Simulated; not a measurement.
Results of a calculation; reference values are marked as such.
All-electron atom: Fr II in [Rn] (the NIST ground configuration).

Level of theory: Dirac Kohn-Sham, PW91, spin-unpolarised, spherical densities, finite nucleus; Fermi nuclear charge, rms radius 5.6951 fm (a radial shooting solver on a logarithmic mesh with Libxc functionals).

Energy parts (eV):
part                       energy
total                  -661790.19
kinetic                 787837.61
electron-nucleus      -1688266.36
Hartree                 250471.74
exchange-correlation    -11833.19

Orbitals (lengths in bohr, moments of r in powers of bohr; r(max) is where P^2 peaks):
orbital  occ.  eigenvalue (eV)      <r^2>    r(max)  small-component weight
1s1/2       2        -101113.4  0.0003058  0.008954                1.12e-01
2s1/2       2        -18484.99   0.004546   0.05277                2.61e-02
2p1/2       2        -17804.46   0.003164   0.03815                2.62e-02
2p3/2       4        -14895.01   0.004337   0.04646                2.26e-02
3s1/2       2        -4562.813    0.02940    0.1486                8.87e-03
3p1/2       2        -4251.142    0.02654    0.1380                8.83e-03
3p3/2       4        -3591.002    0.03276    0.1546                7.78e-03
3d3/2       4        -3082.488    0.02477    0.1195                7.67e-03
3d5/2       6        -2944.903    0.02644    0.1239                7.40e-03
4s1/2       2        -1107.497     0.1385    0.3322                3.14e-03
4p1/2       2        -969.0671     0.1392    0.3287                3.04e-03
4p3/2       4        -802.0515     0.1684    0.3617                2.64e-03
4d3/2       4        -577.4217     0.1710    0.3509                2.43e-03
4d5/2       6        -546.3438     0.1807    0.3606                2.33e-03
4f5/2       6        -252.6932     0.1839    0.3121                1.98e-03
4f7/2       8        -245.0721     0.1891    0.3165                1.94e-03
5s1/2       2        -225.8940     0.6305    0.7051                9.32e-04
5p1/2       2        -174.9821     0.7001    0.7312                8.43e-04
5p3/2       4        -139.1754     0.8544    0.8043                7.11e-04
5d3/2       4         -65.5590      1.180    0.8933                5.24e-04
5d5/2       6         -60.5907      1.259    0.9193                4.94e-04
6s1/2       2         -33.5643      3.491     1.582                1.92e-04
6p1/2       2         -20.8561      4.721     1.777                1.41e-04
6p3/2       4         -16.2319      6.113     2.004                1.08e-04

The highest occupied level is 6p3/2 at -16.232 eV. Summed over all electrons, <r^2> = 65.37 bohr^2, which gives a Langevin (diamagnetic) susceptibility term of -51.8 x 10^-6 cm^3/mol. For comparison, the ionisation energy in NIST's Atomic Spectra Database is 22 eV (semi-empirical). In exact Kohn-Sham theory the highest level is minus the ionisation energy, but local and semilocal functionals leave it too shallow, through self-interaction and a potential that decays too fast; potentials with the right tail come closer.

Cost: the run behind this took 0.19 s of wall time on one thread (processor not recorded).
